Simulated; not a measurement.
Computed with an electronic-structure code on PBE0-D4/def2-TZVP structures; ΔE is electronic, products minus reactants. CCSD(T)/CBS is the MP2 limit (def2-TZVPP, def2-QZVPP) plus CCSD(T) − MP2 in def2-TZVPP, frozen cores. This one scheme is used for every species. DFT in def2-TZVPP. B3LYP here is the variant with VWN-RPA as its local correlation; programs differ in this. Each species was taken in one conformer, which may not be the lowest.

Reaction (substitution at a C–O bond): `NBOCCF` + HCl → `FCCCl` + `NBO`

`NBOCCF`:

```xyz
13

N     0.269   -1.499   -2.102
B    -0.212   -1.079   -0.860
O    -0.284    0.263   -0.604
C    -0.673    0.739    0.657
C     0.504    1.277    1.423
F     1.353    0.248    1.785
H     0.339   -2.468   -2.353
H     0.591   -0.859   -2.807
H    -0.574   -1.881   -0.044
H    -1.158   -0.051    1.243
H    -1.393    1.554    0.518
H     0.164    1.775    2.336
H     1.073    1.981    0.809
```

HCl:

Z-matrix (Å, degrees):
```
Cl
H 1 1.279
```

`FCCCl`:

Cartesian coordinates in Å:
```
F -1.166 -0.034 1.395
C -0.537 -0.495 0.255
C 0.488 0.526 -0.171
Cl 1.308 -0.053 -1.636
H -1.291 -0.640 -0.523
H -0.063 -1.453 0.483
H 1.242 0.670 0.601
H 0.019 1.480 -0.404
```

`NBO`:

Z-matrix (Å, degrees):
```
N
B 1 1.397
H 1 1.003 2 122.7
H 1 1.006 2 122.6 3 -180.0
O 2 1.371 1 118.7 3 -180.0
H 2 1.202 1 119.9 3 -0.0
H 5 0.957 2 112.5 1 -180.0
```

```csv
level,ΔE (kJ/mol)
ωB97X-V,-17.0
ωB97M-V,-18.4
PBE,-22.5
r2SCAN,-20.1
B3LYP,-19.7
HF/def2-QZVPP,-17.0
HF/CBS(def2),-17.0
CCSD/CBS(def2),-20.9
```

Question: What does CCSD(T)/CBS give? (Estimate.)

Answer: Computed: -21.6 kJ/mol. The listed levels differ from it by 4.6, 3.2, -0.9, 1.5, 1.9, 4.6, 4.6, 0.7 kJ/mol.

Largest T1 diagnostic among the species: 0.012.

CCSD(T)/CBS has its own doubt, a few kJ/mol and more with outer-core shells, so smaller differences from it don't rank the levels.

Wall-clock times of runs on species here (2 to 13 atoms): PBE0-D4/def2-TZVPP single point (4 runs), 0.2 to 2.5 s each on 2 to 4 threads; wB97M-V/def2-TZVPP single point (4 runs), 0.8 to 10 s each on 2 to 4 threads; CCSD(T)/def2-TZVPP single point (4 runs), 0.25 s to 4.7 min each on 2 to 4 threads, plus one NVIDIA H100 GPU for one of the runs; PBE0-D4/def2-TZVP vibrational analysis (2 runs), 1.5 to 62 s each on 2 threads. They ran on AMD EPYC 7R13 or Arm Neoverse V2 (where recorded). Some hosts and some GPUs were shared, and the program was a development build.
